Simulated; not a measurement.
## Molecular dynamics of CH$_{8}$BNO

input.yaml

```yaml
crystal:
  periodic: [false, false, false]
  atoms:
    - { symbol: B, position_ang: [0.02798, 0.327023, 0.282332] }
    - { symbol: "N", position_ang: [0.008622, -0.132609, 1.789442] }
    - { symbol: H, position_ang: [-0.705436, -0.803361, 2.057492] }
    - { symbol: H, position_ang: [0.89797, -0.403517, 2.199571] }
    - { symbol: H, position_ang: [1.111219, 0.281928, -0.235144] }
    - { symbol: H, position_ang: [-0.910523, -0.094252, -0.347082] }
    - { symbol: O, position_ang: [-0.274966, 1.844898, 0.755359] }
    - { symbol: C, position_ang: [-1.470982, 2.491838, 0.325805] }
    - { symbol: H, position_ang: [-2.346582, 1.83887, 0.436306] }
    - { symbol: H, position_ang: [-1.609761, 3.402349, 0.917303] }
    - { symbol: H, position_ang: [-1.365302, 2.762082, -0.728842] }
    - { symbol: H, position_ang: [-0.300739, 1.200351, 1.743658] }
basis:
  gaussian: { orbitals: "6-31G*" }
hamiltonian:
  xc: b3lyp
md:
  timestep: 0.5
  n_steps: 200
  ensemble: nve
  temperature: 300.0
  initial_velocities: maxwell_boltzmann
  seed: 4277
```

Command:

```bash
$ dft run input.yaml --threads 1 --pin off --max-ram 2048MiB --backend cpu --events-out ev --progress --plain --runs-dir out
```

It starts at the highest image of a converged band, a first-order saddle point between two minima.

Output, in part (one step line in 3, the closing report, with atoms numbered from 0):

```
md step     0: t =     0.00 fs  T =   300.0 K  F+E_penalty+E_count = -5380.80241920 eV  E_kin = 0.387780 eV  conserved = -5380.41463920 eV  (23 SCF iters)
md step     3: t =     1.50 fs  T =   256.5 K  F+E_penalty+E_count = -5380.74524835 eV  E_kin = 0.331552 eV  conserved = -5380.41369652 eV  (25 SCF iters)
md step     6: t =     3.00 fs  T =   201.3 K  F+E_penalty+E_count = -5380.67341473 eV  E_kin = 0.260185 eV  conserved = -5380.41322963 eV  (24 SCF iters)
md step     9: t =     4.50 fs  T =   180.3 K  F+E_penalty+E_count = -5380.64685568 eV  E_kin = 0.233012 eV  conserved = -5380.41384319 eV  (25 SCF iters)
md step    12: t =     6.00 fs  T =   144.7 K  F+E_penalty+E_count = -5380.60081599 eV  E_kin = 0.187021 eV  conserved = -5380.41379511 eV  (25 SCF iters)
md step    15: t =     7.50 fs  T =   100.1 K  F+E_penalty+E_count = -5380.54252657 eV  E_kin = 0.129362 eV  conserved = -5380.41316463 eV  (24 SCF iters)
md step    18: t =     9.00 fs  T =   101.4 K  F+E_penalty+E_count = -5380.54453663 eV  E_kin = 0.131131 eV  conserved = -5380.41340531 eV  (24 SCF iters)
md step    21: t =    10.50 fs  T =   130.0 K  F+E_penalty+E_count = -5380.58190225 eV  E_kin = 0.168055 eV  conserved = -5380.41384732 eV  (25 SCF iters)
md step    24: t =    12.00 fs  T =   147.7 K  F+E_penalty+E_count = -5380.60447869 eV  E_kin = 0.190890 eV  conserved = -5380.41358881 eV  (26 SCF iters)
md step    27: t =    13.50 fs  T =   168.6 K  F+E_penalty+E_count = -5380.63151501 eV  E_kin = 0.217887 eV  conserved = -5380.41362751 eV  (25 SCF iters)
md step    30: t =    15.00 fs  T =   195.7 K  F+E_penalty+E_count = -5380.66640177 eV  E_kin = 0.252937 eV  conserved = -5380.41346463 eV  (27 SCF iters)
md step    33: t =    16.50 fs  T =   237.2 K  F+E_penalty+E_count = -5380.72047180 eV  E_kin = 0.306585 eV  conserved = -5380.41388717 eV  (27 SCF iters)
md step    36: t =    18.00 fs  T =   257.6 K  F+E_penalty+E_count = -5380.74731452 eV  E_kin = 0.332961 eV  conserved = -5380.41435376 eV  (25 SCF iters)
md step    39: t =    19.50 fs  T =   233.0 K  F+E_penalty+E_count = -5380.71477949 eV  E_kin = 0.301234 eV  conserved = -5380.41354572 eV  (26 SCF iters)
md step    42: t =    21.00 fs  T =   238.5 K  F+E_penalty+E_count = -5380.72193127 eV  E_kin = 0.308293 eV  conserved = -5380.41363810 eV  (24 SCF iters)
md step    45: t =    22.50 fs  T =   259.2 K  F+E_penalty+E_count = -5380.74989211 eV  E_kin = 0.335052 eV  conserved = -5380.41484043 eV  (26 SCF iters)
md step    48: t =    24.00 fs  T =   202.2 K  F+E_penalty+E_count = -5380.67515066 eV  E_kin = 0.261413 eV  conserved = -5380.41373729 eV  (26 SCF iters)
md step    51: t =    25.50 fs  T =   158.2 K  F+E_penalty+E_count = -5380.61731963 eV  E_kin = 0.204500 eV  conserved = -5380.41281995 eV  (26 SCF iters)
md step    54: t =    27.00 fs  T =   209.6 K  F+E_penalty+E_count = -5380.68490335 eV  E_kin = 0.270891 eV  conserved = -5380.41401211 eV  (26 SCF iters)
md step    57: t =    28.50 fs  T =   250.1 K  F+E_penalty+E_count = -5380.73806225 eV  E_kin = 0.323258 eV  conserved = -5380.41480401 eV  (24 SCF iters)
md step    60: t =    30.00 fs  T =   242.0 K  F+E_penalty+E_count = -5380.72528043 eV  E_kin = 0.312823 eV  conserved = -5380.41245733 eV  (25 SCF iters)
md step    63: t =    31.50 fs  T =   345.9 K  F+E_penalty+E_count = -5380.86182658 eV  E_kin = 0.447151 eV  conserved = -5380.41467570 eV  (25 SCF iters)
md step    66: t =    33.00 fs  T =   402.5 K  F+E_penalty+E_count = -5380.93533556 eV  E_kin = 0.520221 eV  conserved = -5380.41511456 eV  (25 SCF iters)
md step    69: t =    34.50 fs  T =   351.4 K  F+E_penalty+E_count = -5380.86753663 eV  E_kin = 0.454220 eV  conserved = -5380.41331708 eV  (25 SCF iters)
md step    72: t =    36.00 fs  T =   346.3 K  F+E_penalty+E_count = -5380.86110798 eV  E_kin = 0.447580 eV  conserved = -5380.41352756 eV  (25 SCF iters)
md step    75: t =    37.50 fs  T =   368.1 K  F+E_penalty+E_count = -5380.89108785 eV  E_kin = 0.475836 eV  conserved = -5380.41525137 eV  (25 SCF iters)
md step    78: t =    39.00 fs  T =   291.4 K  F+E_penalty+E_count = -5380.79017834 eV  E_kin = 0.376604 eV  conserved = -5380.41357452 eV  (25 SCF iters)
md step    81: t =    40.50 fs  T =   251.6 K  F+E_penalty+E_count = -5380.73861954 eV  E_kin = 0.325268 eV  conserved = -5380.41335195 eV  (25 SCF iters)
md step    84: t =    42.00 fs  T =   282.2 K  F+E_penalty+E_count = -5380.77926311 eV  E_kin = 0.364831 eV  conserved = -5380.41443229 eV  (26 SCF iters)
md step    87: t =    43.50 fs  T =   286.9 K  F+E_penalty+E_count = -5380.78452419 eV  E_kin = 0.370870 eV  conserved = -5380.41365391 eV  (26 SCF iters)
md step    90: t =    45.00 fs  T =   318.7 K  F+E_penalty+E_count = -5380.82548933 eV  E_kin = 0.411923 eV  conserved = -5380.41356602 eV  (26 SCF iters)
md step    93: t =    46.50 fs  T =   377.1 K  F+E_penalty+E_count = -5380.90225540 eV  E_kin = 0.487436 eV  conserved = -5380.41481989 eV  (25 SCF iters)
md step    96: t =    48.00 fs  T =   367.6 K  F+E_penalty+E_count = -5380.88899196 eV  E_kin = 0.475165 eV  conserved = -5380.41382691 eV  (26 SCF iters)
md step    99: t =    49.50 fs  T =   368.2 K  F+E_penalty+E_count = -5380.88988096 eV  E_kin = 0.475992 eV  conserved = -5380.41388853 eV  (26 SCF iters)
md step   102: t =    51.00 fs  T =   371.4 K  F+E_penalty+E_count = -5380.89499162 eV  E_kin = 0.480025 eV  conserved = -5380.41496666 eV  (27 SCF iters)
md step   105: t =    52.50 fs  T =   298.2 K  F+E_penalty+E_count = -5380.79870524 eV  E_kin = 0.385478 eV  conserved = -5380.41322758 eV  (26 SCF iters)
md step   108: t =    54.00 fs  T =   282.5 K  F+E_penalty+E_count = -5380.77844456 eV  E_kin = 0.365136 eV  conserved = -5380.41330807 eV  (26 SCF iters)
md step   111: t =    55.50 fs  T =   319.7 K  F+E_penalty+E_count = -5380.82807970 eV  E_kin = 0.413282 eV  conserved = -5380.41479737 eV  (27 SCF iters)
md step   114: t =    57.00 fs  T =   293.0 K  F+E_penalty+E_count = -5380.79229177 eV  E_kin = 0.378706 eV  conserved = -5380.41358626 eV  (25 SCF iters)
md step   117: t =    58.50 fs  T =   301.6 K  F+E_penalty+E_count = -5380.80318570 eV  E_kin = 0.389883 eV  conserved = -5380.41330299 eV  (24 SCF iters)
md step   120: t =    60.00 fs  T =   364.3 K  F+E_penalty+E_count = -5380.88580089 eV  E_kin = 0.470844 eV  conserved = -5380.41495705 eV  (26 SCF iters)
md step   123: t =    61.50 fs  T =   352.2 K  F+E_penalty+E_count = -5380.86885770 eV  E_kin = 0.455197 eV  conserved = -5380.41366058 eV  (26 SCF iters)
md step   126: t =    63.00 fs  T =   366.0 K  F+E_penalty+E_count = -5380.88621537 eV  E_kin = 0.473051 eV  conserved = -5380.41316408 eV  (25 SCF iters)
md step   129: t =    64.50 fs  T =   441.7 K  F+E_penalty+E_count = -5380.98604297 eV  E_kin = 0.570904 eV  conserved = -5380.41513864 eV  (26 SCF iters)
md step   132: t =    66.00 fs  T =   428.9 K  F+E_penalty+E_count = -5380.96857003 eV  E_kin = 0.554431 eV  conserved = -5380.41413867 eV  (26 SCF iters)
md step   135: t =    67.50 fs  T =   405.0 K  F+E_penalty+E_count = -5380.93717556 eV  E_kin = 0.523458 eV  conserved = -5380.41371769 eV  (25 SCF iters)
md step   138: t =    69.00 fs  T =   408.9 K  F+E_penalty+E_count = -5380.94329668 eV  E_kin = 0.528596 eV  conserved = -5380.41470074 eV  (25 SCF iters)
md step   141: t =    70.50 fs  T =   362.1 K  F+E_penalty+E_count = -5380.88165621 eV  E_kin = 0.468065 eV  conserved = -5380.41359155 eV  (27 SCF iters)
md step   144: t =    72.00 fs  T =   349.0 K  F+E_penalty+E_count = -5380.86463366 eV  E_kin = 0.451120 eV  conserved = -5380.41351381 eV  (26 SCF iters)
md step   147: t =    73.50 fs  T =   381.4 K  F+E_penalty+E_count = -5380.90739302 eV  E_kin = 0.492984 eV  conserved = -5380.41440891 eV  (26 SCF iters)
md step   150: t =    75.00 fs  T =   395.4 K  F+E_penalty+E_count = -5380.92462236 eV  E_kin = 0.511063 eV  conserved = -5380.41355939 eV  (26 SCF iters)
md step   153: t =    76.50 fs  T =   450.3 K  F+E_penalty+E_count = -5380.99630255 eV  E_kin = 0.582082 eV  conserved = -5380.41422034 eV  (26 SCF iters)
md step   156: t =    78.00 fs  T =   489.8 K  F+E_penalty+E_count = -5381.04804001 eV  E_kin = 0.633077 eV  conserved = -5380.41496260 eV  (26 SCF iters)
md step   159: t =    79.50 fs  T =   447.8 K  F+E_penalty+E_count = -5380.99225408 eV  E_kin = 0.578807 eV  conserved = -5380.41344720 eV  (26 SCF iters)
md step   162: t =    81.00 fs  T =   445.5 K  F+E_penalty+E_count = -5380.98953624 eV  E_kin = 0.575913 eV  conserved = -5380.41362289 eV  (27 SCF iters)
md step   165: t =    82.50 fs  T =   464.6 K  F+E_penalty+E_count = -5381.01578575 eV  E_kin = 0.600548 eV  conserved = -5380.41523751 eV  (25 SCF iters)
md step   168: t =    84.00 fs  T =   386.8 K  F+E_penalty+E_count = -5380.91358084 eV  E_kin = 0.499990 eV  conserved = -5380.41359043 eV  (26 SCF iters)
md step   171: t =    85.50 fs  T =   343.3 K  F+E_penalty+E_count = -5380.85714424 eV  E_kin = 0.443700 eV  conserved = -5380.41344398 eV  (27 SCF iters)
md step   174: t =    87.00 fs  T =   361.3 K  F+E_penalty+E_count = -5380.88148089 eV  E_kin = 0.467072 eV  conserved = -5380.41440919 eV  (25 SCF iters)
md step   177: t =    88.50 fs  T =   354.0 K  F+E_penalty+E_count = -5380.87115449 eV  E_kin = 0.457532 eV  conserved = -5380.41362262 eV  (26 SCF iters)
md step   180: t =    90.00 fs  T =   378.5 K  F+E_penalty+E_count = -5380.90268449 eV  E_kin = 0.489206 eV  conserved = -5380.41347886 eV  (27 SCF iters)
md step   183: t =    91.50 fs  T =   442.4 K  F+E_penalty+E_count = -5380.98630881 eV  E_kin = 0.571782 eV  conserved = -5380.41452659 eV  (27 SCF iters)
md step   186: t =    93.00 fs  T =   475.5 K  F+E_penalty+E_count = -5381.02832092 eV  E_kin = 0.614576 eV  conserved = -5380.41374478 eV  (26 SCF iters)
md step   189: t =    94.50 fs  T =   517.3 K  F+E_penalty+E_count = -5381.08364918 eV  E_kin = 0.668674 eV  conserved = -5380.41497500 eV  (26 SCF iters)
md step   192: t =    96.00 fs  T =   487.2 K  F+E_penalty+E_count = -5381.04422555 eV  E_kin = 0.629772 eV  conserved = -5380.41445342 eV  (24 SCF iters)
md step   195: t =    97.50 fs  T =   413.3 K  F+E_penalty+E_count = -5380.94750518 eV  E_kin = 0.534252 eV  conserved = -5380.41325303 eV  (24 SCF iters)
md step   198: t =    99.00 fs  T =   399.6 K  F+E_penalty+E_count = -5380.93056391 eV  E_kin = 0.516569 eV  conserved = -5380.41399456 eV  (24 SCF iters)
md step   200: t =   100.00 fs  T =   395.7 K  F+E_penalty+E_count = -5380.92614897 eV  E_kin = 0.511494 eV  conserved = -5380.41465542 eV  (25 SCF iters)
Total energy: -5380.92637202 eV, -197.7453968490 hartree
Atom 0 at     0.240652    -0.357860     0.463208 Å, force     0.721978    -0.104004    -1.549424 eV/Å
Atom 1 at     0.046059    -0.708874     1.749822 Å, force    -0.479141    -0.406155     2.917531 eV/Å
Atom 2 at    -0.872960    -0.750028     2.212478 Å, force     0.755740    -0.094535    -0.273270 eV/Å
Atom 3 at     0.845294    -0.826484     2.377491 Å, force    -0.588728     0.013719    -0.065699 eV/Å
Atom 4 at     1.402422    -0.343348     0.142205 Å, force    -0.295539     0.259640    -0.434106 eV/Å
Atom 5 at    -0.728734    -0.297100    -0.206622 Å, force    -0.104986     0.312949    -0.569452 eV/Å
Atom 6 at    -0.289697     2.674138     0.619059 Å, force     0.647746     0.366899     1.415518 eV/Å
Atom 7 at    -1.655519     2.639964     0.343166 Å, force    -0.893650    -0.829903    -1.318411 eV/Å
Atom 8 at    -2.319022     2.011837     1.001603 Å, force     0.734597     0.440573    -0.108602 eV/Å
Atom 9 at    -2.117848     3.628641     0.205236 Å, force     0.057176     0.107092     0.233640 eV/Å
Atom 10 at    -1.633255     2.150903    -0.641581 Å, force    -0.686329     0.070673     0.064218 eV/Å
Atom 11 at    -0.173311     3.035803     1.519748 Å, force     0.131135    -0.136947    -0.311944 eV/Å
Dipole moment:    -0.275421     0.116139     0.644145 e Å
```

The run went to its last step. The conserved energy stayed within 0.19 meV per atom of its start (net change -0.0013 meV per atom), so the integration is sound. The kinetic energy rose, since the run started high on the potential surface and went downhill. It ends in pieces (BH4N + CH4O), so much of that is their flight and rotation, not heat. A run of 0.1 ps of so small a system gives no equilibrium averages. The orbitals stay closed-shell, which can raise the energy where a bond breaks towards radicals; this wasn't checked here.

Between its relaxed ends the band would form B1–O7, N2–H12 and break O7–H12. These pairs go: B1–O7 1.62 → 3.08 Å, N2–H12 1.37 → 3.76 Å, O7–H12 1.18 → 0.98 Å. In the last frame they stand as before the step (other bonds may differ from the relaxed reactants and products). It ends as BH4N + CH4O. Pairs count as bonded within 1.25 times the sum of covalent radii (0.12 Å more for H–H).

Last frame:

```xyz
12
Properties=species:S:1:pos:R:3
B 0.241 -0.358 0.463
N 0.046 -0.709 1.750
H -0.873 -0.750 2.212
H 0.845 -0.827 2.377
H 1.402 -0.343 0.142
H -0.729 -0.297 -0.207
O -0.290 2.674 0.619
C -1.655 2.640 0.343
H -2.319 2.012 1.002
H -2.118 3.629 0.205
H -1.633 2.151 -0.642
H -0.173 3.036 1.520
```

Run time: 10 min on 1 thread of AMD EPYC 7R43 64-Core Processor (Zen 3), with other jobs on the host, peak memory 0.15 GiB.
